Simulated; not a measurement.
Program: an electronic-structure code.

Input:

```yaml
crystal:
  periodic: [false, false, false]
  atoms:
    - { symbol: Ge, position_ang: [-0.282063, -0.505715, -0.04328] }
    - { symbol: O, position_ang: [-0.816193, -0.08377, 1.588747] }
    - { symbol: H, position_ang: [-0.454028, 0.803316, 1.842403] }
    - { symbol: O, position_ang: [1.48365, -0.100078, -0.170872] }
    - { symbol: H, position_ang: [1.686689, 0.194578, -1.080299] }
    - { symbol: Cl, position_ang: [-1.229038, 0.712808, -1.599277] }
    - { symbol: H, position_ang: [-0.586493, -1.998534, -0.281988] }
    - { symbol: S, position_ang: [1.232776, 2.431862, 2.039028] }
    - { symbol: H, position_ang: [1.69009, 1.558183, 1.083764] }
    - { symbol: H, position_ang: [1.749511, 1.664551, 3.039671] }
basis:
  gaussian: { orbitals: def2-SVP }
hamiltonian:
  xc: revpbe
  dispersion: d4
neb:
  order_check: false
  images: 9
  f_tol: 0.05
  max_iterations: 8
  final_atoms:
    - { symbol: H, position_ang: [1.20332679, -0.68623488, 2.1489563] }
    - { symbol: H, position_ang: [0.03897754, 3.0097055, -0.12168143] }
    - { symbol: S, position_ang: [-0.19266116, 2.37066462, 1.05970748] }
    - { symbol: H, position_ang: [-1.20609955, -0.62616057, 0.30699496] }
    - { symbol: Cl, position_ang: [-0.03564483, 0.84222118, -2.07488579] }
    - { symbol: H, position_ang: [2.04504837, -0.37023763, -0.64282264] }
    - { symbol: O, position_ang: [1.59693697, -0.44591304, 0.22248377] }
    - { symbol: H, position_ang: [0.68735779, 0.53150499, 2.91862059] }
    - { symbol: O, position_ang: [0.3721184, -0.29577442, 2.50208067] }
    - { symbol: Ge, position_ang: [-0.03445931, 0.34742525, 0.09844309] }
  initial_path: idpp
```

Command:

```bash
$ dft run input.yaml --threads 4 --pin off --max-ram 5120MiB --backend cpu --events-out ev --progress --plain --runs-dir out
```

Question: What happens when this is run?

Answer: The program refused the input.

```
Error: 10 input errors — fix all and re-run
  1. invalid value for `neb.final_atoms`: atom 0 is H but atom 0 of crystal.atoms is Ge — the final endpoint must list the same atoms in the same order
  2. invalid value for `neb.final_atoms`: atom 1 is H but atom 1 of crystal.atoms is O — the final endpoint must list the same atoms in the same order
  3. invalid value for `neb.final_atoms`: atom 2 is S but atom 2 of crystal.atoms is H — the final endpoint must list the same atoms in the same order
  4. invalid value for `neb.final_atoms`: atom 3 is H but atom 3 of crystal.atoms is O — the final endpoint must list the same atoms in the same order
  5. invalid value for `neb.final_atoms`: atom 4 is Cl but atom 4 of crystal.atoms is H — the final endpoint must list the same atoms in the same order
  6. invalid value for `neb.final_atoms`: atom 5 is H but atom 5 of crystal.atoms is Cl — the final endpoint must list the same atoms in the same order
  7. invalid value for `neb.final_atoms`: atom 6 is O but atom 6 of crystal.atoms is H — the final endpoint must list the same atoms in the same order
  8. invalid value for `neb.final_atoms`: atom 7 is H but atom 7 of crystal.atoms is S — the final endpoint must list the same atoms in the same order
  9. invalid value for `neb.final_atoms`: atom 8 is O but atom 8 of crystal.atoms is H — the final endpoint must list the same atoms in the same order
 10. invalid value for `neb.final_atoms`: atom 9 is Ge but atom 9 of crystal.atoms is H — the final endpoint must list the same atoms in the same order
```

The revPBE-D4/def2-SVP path search behind this (10 atoms in its input) lasted 0.02 s of wall time on 4 threads of Intel Xeon 6975P-C (Granite Rapids). The host was shared, so the time is rough. The program was a development build.
